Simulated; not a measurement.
Input for Al(H)3(MeCN) (C₂H₆AlN), SMILES CC#N.[AlH3] (of its parts, which are bonded in the computed structure), neutral, multiplicity 1, PBE0-D3(BJ)/def2-SVP.

Input:
```yaml
crystal:
  periodic: [false, false, false]
  atoms:
    - {symbol: Al, position_ang: [1.73603601, 0.01374235, 0.71340472]}
    - {symbol: H, position_ang: [1.76289136, -1.54220234, 0.46481627]}
    - {symbol: H, position_ang: [2.18723048, 0.93040697, -0.48478513]}
    - {symbol: H, position_ang: [1.92406028, 0.53722192, 2.17032278]}
    - {symbol: C, position_ang: [-2.17731574, -0.18110638, -1.24222361]}
    - {symbol: C, position_ang: [-1.08245959, 0.03251697, -0.35933966]}
    - {symbol: N, position_ang: [-0.21704882, 0.21439997, 0.37083126]}
    - {symbol: H, position_ang: [-2.32051608, -1.25249453, -1.38426856]}
    - {symbol: H, position_ang: [-1.96023779, 0.28382022, -2.20405361]}
    - {symbol: H, position_ang: [-3.08390261, 0.25533391, -0.82273234]}
basis:
  gaussian:
    orbitals: def2-SVP
hamiltonian:
  xc: pbe0
  dispersion: d3bj
relax: {f_tol: 0.002, max_steps: 200}
```

Log of the run:

```
[...]
reference -10245.72836141 eV, -376.5235724778 hartree; 19, 19 occupied and 71, 71 virtual orbitals, 984 factors
relax step   9: F+E_penalty+E_count = -10245.86473715 eV  Δ(F+E_penalty+E_count) = -5.873e-6 eV  max|allowed force component| = 3.075e-4 eV/Å  Δτ_max = 0.0033 Å  (18 SCF iters, accepted)
these checks for a lower state are left out or cut short: starts, cluster_reference, orbital_swaps, neighbouring_geometries, increment
integrals: 0.04 GiB planned
984 factors; integrals over basis functions are off by at most 7.4e-4 eV
mean field: 0.30 GiB planned
mean field -10245.72832892 eV, -376.5235712838 hartree, gradient 6.8e-5 eV, S^2 0.000000; 0 other end points of the search recorded, 0 dependent functions left out
the calculation of the forces begins
reference -10245.72836224 eV, -376.5235725081 hartree; 19, 19 occupied and 71, 71 virtual orbitals, 984 factors
relax step  10: F+E_penalty+E_count = -10245.86473919 eV  Δ(F+E_penalty+E_count) = -2.040e-6 eV  max|allowed force component| = 8.444e-4 eV/Å  Δτ_max = 0.0032 Å  (19 SCF iters, accepted)
these checks for a lower state are left out or cut short: starts, cluster_reference, orbital_swaps, neighbouring_geometries, increment
integrals: 0.04 GiB planned
984 factors; integrals over basis functions are off by at most 7.4e-4 eV
mean field: 0.30 GiB planned
mean field -10245.72833441 eV, -376.5235714854 hartree, gradient 8.1e-5 eV, S^2 0.000000; 0 other end points of the search recorded, 0 dependent functions left out
the calculation of the forces begins
reference -10245.72836773 eV, -376.5235727098 hartree; 19, 19 occupied and 71, 71 virtual orbitals, 984 factors
relax step  11: F+E_penalty+E_count = -10245.86473429 eV  Δ(F+E_penalty+E_count) = +4.897e-6 eV  max|allowed force component| = 4.110e-3 eV/Å  Δτ_max = 0.0044 Å  (19 SCF iters, rejected (line search))
these checks for a lower state are left out or cut short: starts, cluster_reference, orbital_swaps, neighbouring_geometries, increment
integrals: 0.04 GiB planned
984 factors; integrals over basis functions are off by at most 7.4e-4 eV
mean field: 0.30 GiB planned
mean field -10245.72833144 eV, -376.5235713763 hartree, gradient 3.0e-5 eV, S^2 0.000000; 0 other end points of the search recorded, 0 dependent functions left out
the calculation of the forces begins
reference -10245.72836475 eV, -376.5235726006 hartree; 19, 19 occupied and 71, 71 virtual orbitals, 984 factors
relax step  12: F+E_penalty+E_count = -10245.86474028 eV  Δ(F+E_penalty+E_count) = -1.085e-6 eV  max|allowed force component| = 4.451e-4 eV/Å  Δτ_max = 0.0022 Å  (18 SCF iters, accepted)
these checks for a lower state are left out or cut short: starts, cluster_reference, orbital_swaps, neighbouring_geometries, increment
integrals: 0.04 GiB planned
984 factors; integrals over basis functions are off by at most 7.4e-4 eV
mean field: 0.30 GiB planned
mean field -10245.72833922 eV, -376.5235716622 hartree, gradient 1.7e-5 eV, S^2 0.000000; 0 other end points of the search recorded, 0 dependent functions left out
the calculation of the forces begins
reference -10245.72837254 eV, -376.5235728866 hartree; 19, 19 occupied and 71, 71 virtual orbitals, 984 factors
relax step  13: F+E_penalty+E_count = -10245.86474093 eV  Δ(F+E_penalty+E_count) = -6.568e-7 eV  max|allowed force component| = 2.720e-3 eV/Å  Δτ_max = 0.0057 Å  (20 SCF iters, accepted)
these checks for a lower state are left out or cut short: starts, cluster_reference, orbital_swaps, neighbouring_geometries, increment
integrals: 0.04 GiB planned
984 factors; integrals over basis functions are off by at most 7.4e-4 eV
mean field: 0.30 GiB planned
mean field -10245.72833859 eV, -376.5235716391 hartree, gradient 1.2e-5 eV, S^2 0.000000; 0 other end points of the search recorded, 0 dependent functions left out
the calculation of the forces begins
reference -10245.72837191 eV, -376.5235728634 hartree; 19, 19 occupied and 71, 71 virtual orbitals, 984 factors
relax step  14: F+E_penalty+E_count = -10245.86474334 eV  Δ(F+E_penalty+E_count) = -2.411e-6 eV  max|allowed force component| = 2.079e-3 eV/Å  Δτ_max = 0.0047 Å  (20 SCF iters, accepted)
these checks for a lower state are left out or cut short: starts, cluster_reference, orbital_swaps, neighbouring_geometries, increment
integrals: 0.04 GiB planned
984 factors; integrals over basis functions are off by at most 7.4e-4 eV
mean field: 0.30 GiB planned
mean field evaluation 96: about -10245.7283 eV, gradient 1.9e-5 eV
mean field -10245.72833831 eV, -376.5235716286 hartree, gradient 1.9e-5 eV, S^2 0.000000; 0 other end points of the search recorded, 0 dependent functions left out
the calculation of the forces begins
reference -10245.72837162 eV, -376.5235728529 hartree; 19, 19 occupied and 71, 71 virtual orbitals, 984 factors
relax step  15: F+E_penalty+E_count = -10245.86474648 eV  Δ(F+E_penalty+E_count) = -3.138e-6 eV  max|allowed force component| = 3.692e-3 eV/Å  Δτ_max = 0.0062 Å  (20 SCF iters, accepted)
these checks for a lower state are left out or cut short: starts, cluster_reference, orbital_swaps, neighbouring_geometries, increment
integrals: 0.04 GiB planned
984 factors; integrals over basis functions are off by at most 7.4e-4 eV
mean field: 0.30 GiB planned
mean field -10245.72833912 eV, -376.5235716587 hartree, gradient 9.5e-6 eV, S^2 0.000000; 0 other end points of the search recorded, 0 dependent functions left out
the calculation of the forces begins
reference -10245.72837244 eV, -376.5235728829 hartree; 19, 19 occupied and 71, 71 virtual orbitals, 984 factors
relax step  16: F+E_penalty+E_count = -10245.86474907 eV  Δ(F+E_penalty+E_count) = -2.588e-6 eV  max|allowed force component| = 6.980e-3 eV/Å  Δτ_max = 0.0087 Å  (21 SCF iters, accepted)
these checks for a lower state are left out or cut short: starts, cluster_reference, orbital_swaps, neighbouring_geometries, increment
integrals: 0.04 GiB planned
984 factors; integrals over basis functions are off by at most 7.5e-4 eV
mean field: 0.30 GiB planned
mean field -10245.72834268 eV, -376.5235717893 hartree, gradient 1.0e-5 eV, S^2 0.000000; 0 other end points of the search recorded, 0 dependent functions left out
the calculation of the forces begins
reference -10245.72837599 eV, -376.5235730135 hartree; 19, 19 occupied and 71, 71 virtual orbitals, 984 factors
relax step  17: F+E_penalty+E_count = -10245.86475109 eV  Δ(F+E_penalty+E_count) = -2.017e-6 eV  max|allowed force component| = 6.884e-3 eV/Å  Δτ_max = 0.0050 Å  (20 SCF iters, accepted)
these checks for a lower state are left out or cut short: starts, cluster_reference, orbital_swaps, neighbouring_geometries, increment
integrals: 0.04 GiB planned
984 factors; integrals over basis functions are off by at most 7.5e-4 eV
mean field: 0.30 GiB planned
mean field -10245.72834716 eV, -376.5235719540 hartree, gradient 1.2e-5 eV, S^2 0.000000; 0 other end points of the search recorded, 0 dependent functions left out
the calculation of the forces begins
reference -10245.72838047 eV, -376.5235731781 hartree; 19, 19 occupied and 71, 71 virtual orbitals, 984 factors
relax step  18: F+E_penalty+E_count = -10245.86475459 eV  Δ(F+E_penalty+E_count) = -3.503e-6 eV  max|allowed force component| = 5.742e-3 eV/Å  Δτ_max = 0.0114 Å  (21 SCF iters, accepted)
these checks for a lower state are left out or cut short: starts, cluster_reference, orbital_swaps, neighbouring_geometries, increment
integrals: 0.04 GiB planned
984 factors; integrals over basis functions are off by at most 7.5e-4 eV
mean field: 0.30 GiB planned
mean field -10245.72834856 eV, -376.5235720056 hartree, gradient 1.8e-5 eV, S^2 0.000000; 0 other end points of the search recorded, 0 dependent functions left out
the calculation of the forces begins
reference -10245.72838187 eV, -376.5235732297 hartree; 19, 19 occupied and 71, 71 virtual orbitals, 984 factors
relax step  19: F+E_penalty+E_count = -10245.86475670 eV  Δ(F+E_penalty+E_count) = -2.114e-6 eV  max|allowed force component| = 8.136e-3 eV/Å  Δτ_max = 0.0130 Å  (22 SCF iters, accepted)
these checks for a lower state are left out or cut short: starts, cluster_reference, orbital_swaps, neighbouring_geometries, increment
integrals: 0.04 GiB planned
984 factors; integrals over basis functions are off by at most 7.5e-4 eV
mean field: 0.30 GiB planned
mean field -10245.72835137 eV, -376.5235721089 hartree, gradient 1.6e-5 eV, S^2 0.000000; 0 other end points of the search recorded, 0 dependent functions left out
the calculation of the forces begins
reference -10245.72838468 eV, -376.5235733329 hartree; 19, 19 occupied and 71, 71 virtual orbitals, 984 factors
relax step  20: F+E_penalty+E_count = -10245.86475813 eV  Δ(F+E_penalty+E_count) = -1.422e-6 eV  max|allowed force component| = 6.298e-3 eV/Å  Δτ_max = 0.0005 Å  (18 SCF iters, accepted)
these checks for a lower state are left out or cut short: starts, cluster_reference, orbital_swaps, neighbouring_geometries, increment
integrals: 0.04 GiB planned
984 factors; integrals over basis functions are off by at most 7.5e-4 eV
mean field: 0.30 GiB planned
mean field evaluation 128: about -10245.7284 eV, gradient 9.5e-6 eV
mean field -10245.72835055 eV, -376.5235720785 hartree, gradient 1.6e-5 eV, S^2 0.000000; 0 other end points of the search recorded, 0 dependent functions left out
the calculation of the forces begins
reference -10245.72838386 eV, -376.5235733025 hartree; 19, 19 occupied and 71, 71 virtual orbitals, 984 factors
relax step  21: F+E_penalty+E_count = -10245.86476010 eV  Δ(F+E_penalty+E_count) = -1.974e-6 eV  max|allowed force component| = 2.596e-3 eV/Å  Δτ_max = 0.0012 Å  (18 SCF iters, accepted)
these checks for a lower state are left out or cut short: starts, cluster_reference, orbital_swaps, neighbouring_geometries, increment
integrals: 0.04 GiB planned
984 factors; integrals over basis functions are off by at most 7.5e-4 eV
mean field: 0.30 GiB planned
mean field -10245.72835246 eV, -376.5235721487 hartree, gradient 1.4e-5 eV, S^2 0.000000; 0 other end points of the search recorded, 0 dependent functions left out
the calculation of the forces begins
reference -10245.72838576 eV, -376.5235733727 hartree; 19, 19 occupied and 71, 71 virtual orbitals, 984 factors
relax step  22: F+E_penalty+E_count = -10245.86476129 eV  Δ(F+E_penalty+E_count) = -1.190e-6 eV  max|allowed force component| = 1.887e-3 eV/Å  Δτ_max = 0.0054 Å  (21 SCF iters, accepted)
integrals: 0.04 GiB planned
984 factors; integrals over basis functions are off by at most 7.5e-4 eV
mean field: 0.30 GiB planned
mean field -10245.72835246 eV, -376.5235721487 hartree, gradient 1.4e-5 eV, S^2 0.000000; 1 other end points of the search recorded, 0 dependent functions left out
the calculation of the forces begins
reference -10245.72838576 eV, -376.5235733727 hartree; 19, 19 occupied and 71, 71 virtual orbitals, 984 factors
Total energy: -10245.86479460 eV, -376.5285863048 hartree
Atom 0 at     1.856149     0.010226     0.749864 Å, force     0.000756    -0.000308    -0.000088 eV/Å
Atom 1 at     2.200952    -1.556180     0.739555 Å, force    -0.000305    -0.000106    -0.000095 eV/Å
Atom 2 at     2.606956     0.941645    -0.318476 Å, force    -0.000246     0.000131    -0.000160 eV/Å
Atom 3 at     1.450580     0.670848     2.154007 Å, force    -0.000318     0.000281     0.000267 eV/Å
Atom 4 at    -2.332147    -0.145541    -1.225169 Å, force    -0.001134     0.000032    -0.000175 eV/Å
Atom 5 at    -1.025365    -0.097022    -0.609150 Å, force    -0.001081    -0.000139    -0.001117 eV/Å
Atom 6 at     0.015484    -0.058346    -0.118399 Å, force     0.001887     0.000077     0.000968 eV/Å
Atom 7 at    -2.607271    -1.189970    -1.430972 Å, force     0.000239     0.000544     0.000214 eV/Å
Atom 8 at    -2.318935     0.417603    -2.169404 Å, force     0.000332    -0.000212     0.000707 eV/Å
Atom 9 at    -3.077666     0.298376    -0.549883 Å, force    -0.000131    -0.000301    -0.000521 eV/Å
Dipole moment:    -1.580517    -0.058754    -0.745296 e Å
```

The calculation finished and met its thresholds.
